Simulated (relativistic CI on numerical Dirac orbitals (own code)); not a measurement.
# Electric-dipole lines of Ds⁸⁴⁺

Computed by Dirac-Coulomb-Breit CI, separate exchange-only KLI orbitals for each configuration, a model potential for QED, unscaled Slater integrals (own radial code, finite nucleus).

Configurations in the expansion (outside the closed core [Ne]): 3s²3p⁶3d⁸, 3s²3p⁵3d⁹, 3s²3p⁴3d¹⁰, 3s3p⁶3d⁹, 3p⁶3d¹⁰, 3s3p⁵3d¹⁰, 3s²3p⁶3d⁷4s, 3s²3p⁶3d⁷4p, 3s²3p⁶3d⁷4d, 3s²3p⁴3d⁹4s, 3s²3p⁵3d⁸4s, 3s²3p⁶3d⁷4f, 3s²3p⁶3d⁶4s², 3s²3p⁴3d⁹4p, 3s²3p⁵3d⁸4p, 3s²3p⁴3d⁹4d, 3s²3p⁶3d⁶4s4p, 3s3p⁵3d⁹4s, 3s²3p⁶3d⁶4s4d, 3s²3p⁵3d⁸4d, 3s²3p⁶3d⁷5s, 3s²3p⁶3d⁶4p², 3s²3p⁵3d⁷4s², 3s²3p⁵3d⁸4f, 3s²3p⁶3d⁷5p, 3s3p⁵3d⁹4p, 3s²3p⁶3d⁶4p4d, 3s3p⁶3d⁸4s, 3s²3p⁵3d⁷4s4p, 3s²3p⁶3d⁷5d, 3s²3p⁶3d⁷5f, 3s3p⁵3d⁹4d, 3s²3p⁶3d⁷5g, 3s3p⁶3d⁸4p, 3s²3p⁴3d⁸4s², 3p⁶3d⁹4s. Levels of other configurations are missing.

| λ vac (Å) | Lower | Upper | A (s⁻¹) | log gf | S velocity/length |
| --- | --- | --- | --- | --- | --- |
| 2.1071 | 3s²3p⁶3d⁸ ³F4 [1] | 3s²3p⁶3d⁷4f ³G°5 [342] | 1.48e+15 | 1.04 | 0.97 |
| 2.1106 | 3s²3p⁶3d⁸ ¹D2 [2] | 3s²3p⁶3d⁷4f ³D°3 [343] | 1.66e+15 | 0.89 | 0.97 |
| 2.1121 | 3s²3p⁶3d⁸ ³F4 [1] | 3s²3p⁶3d⁷4f ³F°4 [337] | 7.03e+14 | 0.63 | 0.96 |
| 2.1137 | 3s²3p⁶3d⁸ ³F4 [1] | 3s²3p⁶3d⁷4f ³G°5 [334] | 3.80e+14 | 0.45 | 0.97 |
| 2.1164 | 3s²3p⁶3d⁸ ¹D2 [2] | 3s²3p⁶3d⁷4f ¹D°2 [340] | 6.92e+14 | 0.37 | 0.97 |
| 2.1167 | 3s²3p⁶3d⁸ ³F4 [1] | 3s²3p⁶3d⁷4f ³F°4 [329] | 6.85e+14 | 0.62 | 0.96 |
| 2.1178 | 3s²3p⁶3d⁸ ¹S0 [3] | 3s²3p⁶3d⁷4f ³D°1 [344] | 1.40e+15 | 0.45 | 0.96 |
| 2.1202 | 3s²3p⁶3d⁸ ¹D2 [2] | 3s²3p⁶3d⁷4f ³D°2 [333] | 3.92e+14 | 0.12 | 0.96 |
| 2.1217 | 3s²3p⁶3d⁸ ¹D2 [2] | 3s²3p⁶3d⁷4f ³P°1 [330] | 9.60e+14 | 0.29 | 0.96 |
| 2.1237 | 3s²3p⁶3d⁸ ³F4 [1] | 3s²3p⁶3d⁷4f ³D°3 [324] | 5.16e+14 | 0.39 | 0.96 |
| 2.4354 | 3s²3p⁶3d⁸ ¹G4 [6] | 3s²3p⁵3d⁸4s ³F°3 [210] | 1.66e+14 | 0.01 | 1.00 |
| 2.4364 | 3s²3p⁶3d⁸ ³F4 [1] | 3s²3p⁵3d⁸4s ³D°3 [112] | 1.61e+14 | 0.00 | 0.99 |
| 2.4473 | 3s²3p⁶3d⁸ ³F2 [8] | 3s²3p⁵3d⁸4s ³G°3 [352] | 2.62e+14 | 0.22 | 0.99 |
| 2.4491 | 3s²3p⁶3d⁸ ¹G4 [6] | 3s²3p⁵3d⁸4s ¹G°4 [190] | 2.40e+14 | 0.29 | 0.99 |
| 2.4497 | 3s²3p⁶3d⁸ ³F3 [4] | 3s²3p⁵3d⁸4s ³D°2 [175] | 2.23e+14 | 0.00 | 0.99 |
| 2.4552 | 3s²3p⁶3d⁸ ³F4 [1] | 3s²3p⁵3d⁸4s ³F°4 [97] | 2.13e+14 | 0.24 | 0.99 |
| 2.4583 | 3s²3p⁶3d⁸ ¹G4 [6] | 3s²3p⁵3d⁸4s ¹H°5 [179] | 2.13e+14 | 0.33 | 0.99 |
| 2.4608 | 3s²3p⁶3d⁸ ³F4 [1] | 3s²3p⁵3d⁸4s ⁵F°5 [94] | 6.91e+13 | -0.16 | 0.99 |
| 2.4608 | 3s²3p⁶3d⁸ ³F3 [4] | 3s²3p⁵3d⁸4s ³G°4 [168] | 1.63e+14 | 0.12 | 0.99 |
| 2.4655 | 3s²3p⁶3d⁸ ¹D2 [2] | 3s²3p⁵3d⁸4s ³D°3 [96] | 1.43e+14 | -0.04 | 0.99 |
| 2.4681 | 3s²3p⁶3d⁸ ³F4 [1] | 3s²3p⁵3d⁸4s ³G°5 [91] | 1.63e+14 | 0.21 | 0.99 |
| 2.6734 | 3s²3p⁶3d⁸ ³F4 [1] | 3s²3p⁶3d⁷4p ³G°5 [67] | 7.89e+13 | -0.03 | 0.99 |
| 2.6813 | 3s²3p⁶3d⁸ ³F4 [1] | 3s²3p⁶3d⁷4p ⁵D°4 [61] | 6.33e+13 | -0.21 | 0.99 |
| 3.9443 | 3s²3p⁵3d⁹ ³F°3 [15] | 3s²3p⁴3d¹⁰ ¹D2 [75] | 1.88e+14 | 0.34 | 0.91 |
| 3.9607 | 3s²3p⁶3d⁸ ¹G4 [6] | 3s²3p⁵3d⁹ ³F°3 [21] | 1.29e+14 | 0.33 | 0.99 |
| 4.1832 | 3s²3p⁵3d⁹ ³F°4 [10] | 3s3p⁶3d⁹ ³D3 [29] | 1.23e+14 | 0.35 | 0.91 |
| 10.407 | 3s²3p⁶3d⁷4p ³F°4 [32] | 3s²3p⁶3d⁷4d ³D3 [157] | 3.81e+13 | 0.64 | 0.95 |
| 10.453 | 3s²3p⁶3d⁷4p ³F°4 [32] | 3s²3p⁶3d⁷4d ³F4 [156] | 2.17e+13 | 0.51 | 1.00 |
| 10.512 | 3s²3p⁶3d⁷4p ³G°5 [33] | 3s²3p⁶3d⁷4d ³G5 [155] | 1.88e+13 | 0.53 | 1.00 |
| 10.521 | 3s²3p⁶3d⁷4p ³F°3 [37] | 3s²3p⁶3d⁷4d ³G4 [162] | 2.61e+13 | 0.59 | 1.04 |
| 10.547 | 3s²3p⁶3d⁷4p ³G°5 [33] | 3s²3p⁶3d⁷4d ³H6 [154] | 2.49e+13 | 0.73 | 1.05 |
| 10.554 | 3s²3p⁶3d⁷4p ³I°5 [60] | 3s²3p⁶3d⁷4d ³K6 [291] | 2.41e+13 | 0.72 | 1.06 |
| 10.585 | 3s²3p⁶3d⁷4p ³I°6 [64] | 3s²3p⁶3d⁷4d ³K7 [294] | 2.43e+13 | 0.79 | 1.07 |
| 10.857 | 3s²3p⁶3d⁷4s ³F4 [23] | 3s²3p⁶3d⁷4p ³D°3 [123] | 3.37e+13 | 0.62 | 0.94 |
| 10.897 | 3s²3p⁶3d⁷4s ⁵F5 [22] | 3s²3p⁶3d⁷4p ³F°4 [121] | 1.61e+13 | 0.41 | 0.92 |
| 10.961 | 3s²3p⁶3d⁷4s ³F4 [23] | 3s²3p⁶3d⁷4p ³F°4 [121] | 1.72e+13 | 0.45 | 0.99 |
| 10.975 | 3s²3p⁶3d⁷4s ¹H5 [46] | 3s²3p⁶3d⁷4p ¹G°4 [232] | 2.58e+13 | 0.62 | 0.92 |
| 11.056 | 3s²3p⁶3d⁷4s ⁵F5 [22] | 3s²3p⁶3d⁷4p ³G°5 [118] | 1.93e+13 | 0.59 | 0.99 |
| 11.090 | 3s²3p⁶3d⁷4s ³P2 [25] | 3s²3p⁶3d⁷4p ³D°3 [122] | 2.29e+13 | 0.47 | 1.02 |
| 11.093 | 3s²3p⁶3d⁷4s ³D3 [27] | 3s²3p⁶3d⁷4p ³F°4 [128] | 2.18e+13 | 0.56 | 1.03 |
| 11.126 | 3s²3p⁶3d⁷4s ⁵F4 [38] | 3s²3p⁶3d⁷4p ⁵G°5 [196] | 2.02e+13 | 0.61 | 1.03 |
| 11.137 | 3s²3p⁶3d⁷4s ⁵F5 [22] | 3s²3p⁶3d⁷4p ⁵G°6 [114] | 2.26e+13 | 0.74 | 1.04 |
| 11.150 | 3s²3p⁶3d⁷4s ⁵F5 [40] | 3s²3p⁶3d⁷4p ⁵G°6 [200] | 2.21e+13 | 0.73 | 1.04 |
| 11.180 | 3s²3p⁶3d⁷4s ³H6 [44] | 3s²3p⁶3d⁷4p ³I°7 [208] | 2.19e+13 | 0.79 | 1.05 |
| 11.189 | 3s²3p⁶3d⁸ ³F4 [1] | 3s²3p⁵3d⁹ ³D°3 [12] | 1.14e+13 | 0.18 | 0.97 |

Terms are leading LS components. Brackets give the number of a level in order of energy, since labels repeat. The list gives strong lines, with weight on those to low levels, among the lowest 400 of 7894 levels, so that lines to higher ones, which can be the strongest, are missing. Levels whose partners in the same complex of configurations lie outside the list can be far off, and so can their lines. Rates are taken at the computed energies, electric ones in the length gauge. A velocity-to-length ratio far from 1 marks an uncertain rate.

At this charge energies of transitions that change n are usually good to better than 1 %, and those within a shell (Δn = 0) to a few per cent.

LS names give the leading component of a level, which can be under half, so a name can repeat, a term be missing and a line seem to break the LS rules.

The calculation behind this took 15 s of wall time on one thread (processor not recorded).
